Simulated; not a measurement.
The numbers below are computed, except where a source is named.
Kinetic energies: the exact non-interacting value of the Kohn-Sham orbitals and orbital-free approximations, in hartree. Species: Mt4+ [Rn] 5f14 6d5; S4+ [Ne] 3s2; Au [Xe] 4f14 5d10 6s1. Code: a radial shooting solver on a logarithmic mesh with Libxc functionals. Model: non-relativistic Kohn-Sham, exchange-only PBE, spin-polarised, spherical densities, point nucleus. Every spin shell is full or empty, so the densities are truly spherical. Functionals are evaluated on that one density, not self-consistently.

| functional | Mt4+ | S4+ | Au |
|---|---|---|---|
| exact | 38379.2 | 393.243 | 17864.3 |
| Thomas-Fermi | 36780 | 364.41 | 17034 |
| von Weizsacker | 12240 | 242.48 | 6351.8 |
| TF + vW | 49021 | 606.88 | 23386 |
| TF + vW/9 | 38141 | 391.35 | 17740 |
| LC94 | 38396 | 394.02 | 17866 |
| APBEK | 38401 | 394.53 | 17871 |
| Thakkar | 38052 | 393.25 | 17724 |
| LKT | 43822 | 516.17 | 20718 |
| PG1 | 42610 | 493.02 | 20089 |
| Ernzerhof | 38209 | 393.93 | 17778 |

Run times: 3 timed runs behind this took 0.24 to 0.69 s of wall time each, on one thread (processor not recorded).
